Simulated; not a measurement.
`C#[C][GeH2][NH2]` → `[CH3][GeH2][C]#N`  (isomerisation)

Gas-phase electronic energies from the program, PBE0-D4/def2-TZVP geometries. CCSD(T)/CBS is the MP2 limit (def2-TZVPP, def2-QZVPP) plus CCSD(T) − MP2 in def2-TZVPP, frozen cores. Functionals use def2-TZVPP. HSE06 is defined as in plane-wave codes. For Ge outer-core shells are correlated without core-valence functions, which leaves a few kJ/mol of doubt a bond. Scalar relativity is left out up to krypton. One conformer a species, not always the lowest.

`C#[C][GeH2][NH2]`:

Cartesian coordinates in Å:
```
C 0.723 -2.319 -0.227
C 0.112 -1.287 -0.100
Ge -0.822 0.373 0.100
N 0.293 1.829 0.102
H 1.261 -3.232 -0.339
H -1.552 0.342 1.446
H -1.779 0.519 -1.087
H 0.955 1.831 0.867
H 0.809 1.944 -0.760
```

`[CH3][GeH2][C]#N`:

Cartesian coordinates in Å:
```
C 0.133 -1.004 -0.836
Ge 0.367 0.193 0.675
C -0.898 1.640 0.473
N -1.661 2.490 0.329
H -0.885 -1.392 -0.849
H 0.831 -1.838 -0.757
H 0.322 -0.470 -1.767
H 1.751 0.848 0.713
H 0.038 -0.466 2.019
```

```csv
level,ΔE (kJ/mol)
HSE06-D4,-121.9
SCS-MP2/def2-QZVPP,-122.5
```

Task: What does CCSD(T)/CBS give? (Estimate.)

Result: the program gave: -117.5 kJ/mol. The listed levels differ from it by -4.4, -5.0 kJ/mol.

Largest T1 diagnostic among the species: 0.012.

Leaving LDA and LC-ωPBE aside and taking each functional with its dispersion term where it has one, the values, not all of them listed here, spread over 7.3 kJ/mol, from ωB97X-V to r2SCAN0-D4. LDA lies +14.3 kJ/mol from PBE without D4. At CCSD(T), def2-SVP lies −26.8 kJ/mol from the extrapolated value and def2-TZVPP −8.2 kJ/mol.

CCSD(T)/CBS has its own doubt, a few kJ/mol and more with outer-core shells, so smaller differences from it don't rank the levels.

Wall times of runs on species here (9 atoms): LC-wPBE/def2-TZVPP single point, 2.7 s; HSE06-D4/def2-TZVPP single point, 5.5 s; CCSD(T)/def2-SVP single point (2 runs), 6 to 12 s each; wB97X-V/def2-TZVPP single point (2 runs), 8.5 to 13 s each; MP2/def2-QZVPP single point (2 runs), 22 to 48 s each; PBE0-D4/def2-TZVP vibrational analysis (2 runs), 2.3 to 4.5 min each. They ran on 2 threads of Arm Neoverse V2 (where recorded). Some hosts were shared with other jobs. The program was a development build.
